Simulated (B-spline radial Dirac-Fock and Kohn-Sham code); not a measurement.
**Form factor and incoherent scattering function of Md²³⁺**

System: the Md²³⁺ ion, 1s2 2s2 2p6 3s2 3p6 3d10 4s2 4p6 4d10 4f14 5s2 5p6 5d10.

Input of the calculation (task.json; shells as n, l, electrons):

```json
{"items": [{
  "Z": 101,
  "q": 23,
  "cfg": [[1, 0, 2], [2, 0, 2], [2, 1, 6], [3, 0, 2], [3, 1, 6], [3, 2, 10], [4, 0, 2], [4, 1, 6], [4, 2, 10], [4, 3, 14], [5, 0, 2], [5, 1, 6], [5, 2, 10]],
  "A": 258,
  "rrms": 5.8921,
  "do": ["scatter"],
  "s": [0.0, 0.05, 0.1, 0.15, 0.2, 0.25, 0.3, 0.35, 0.4, 0.45, 0.5, 0.6, 0.7, 0.8, 0.9, 1.0, 1.1, 1.2, 1.4, 1.6, 1.8, 2.0, 2.5, 3.0, 3.5, 4.0, 5.0, 6.0],
  "pz": [0, 0.1, 0.2, 0.3, 0.4, 0.5, 0.6, 0.8, 1.0, 1.2, 1.4, 1.6, 1.8, 2.0, 2.5, 3.0, 4.0, 5.0, 7.0, 10.0, 15.0, 20.0, 30.0, 40.0, 60.0, 100.0],
  "hv_scatter": [1000, 2000, 8047.8, 30000, 100000, 200000, 500000, 1000000]
}]}
```

Run with: `python xray_run.py task.json out`

Method: configuration-average Dirac-Fock orbitals. Computed with a radial atomic solver. f₀ is the Fourier transform of the spherical electron density, S the Waller-Hartree incoherent function, and s = sin θ/λ. The electron scattering factor follows from the Mott-Bethe formula f_e = 0.023934 Å⁻¹·(Z − f₀)/s².

| s (Å⁻¹) | f₀ | S | f_e (Å) |
| --- | --- | --- | --- |
| 0 | 78.000 | 0.000 | – |
| 0.05 | 77.783 | 0.177 | 222.268 |
| 0.1 | 77.140 | 0.695 | 57.107 |
| 0.15 | 76.091 | 1.522 | 26.497 |
| 0.2 | 74.668 | 2.607 | 15.756 |
| 0.25 | 72.916 | 3.891 | 10.754 |
| 0.3 | 70.886 | 5.314 | 8.008 |
| 0.35 | 68.634 | 6.819 | 6.324 |
| 0.4 | 66.218 | 8.362 | 5.203 |
| 0.45 | 63.696 | 9.911 | 4.409 |
| 0.5 | 61.122 | 11.446 | 3.818 |
| 0.6 | 56.009 | 14.439 | 2.991 |
| 0.7 | 51.186 | 17.333 | 2.433 |
| 0.8 | 46.834 | 20.144 | 2.026 |
| 0.9 | 43.020 | 22.868 | 1.713 |
| 1 | 39.722 | 25.473 | 1.467 |
| 1.1 | 36.870 | 27.923 | 1.269 |
| 1.2 | 34.373 | 30.191 | 1.107 |
| 1.4 | 30.121 | 34.163 | 0.866 |
| 1.6 | 26.509 | 37.495 | 0.696 |
| 1.8 | 23.374 | 40.389 | 0.573 |
| 2 | 20.710 | 43.004 | 0.480 |
| 2.5 | 16.109 | 48.775 | 0.325 |
| 3 | 13.628 | 53.657 | 0.232 |
| 3.5 | 11.963 | 57.596 | 0.174 |
| 4 | 10.453 | 60.627 | 0.135 |
| 5 | 7.755 | 64.828 | 0.089 |
| 6 | 5.998 | 67.689 | 0.063 |

f₀ starts at the number of electrons, 78, and has fallen to half at s ≈ 1.03 Å⁻¹. The sum of ⟨r²⟩ over the electrons is 11.80 bohr². For an ion f_e diverges as s goes to zero, because of the net charge.
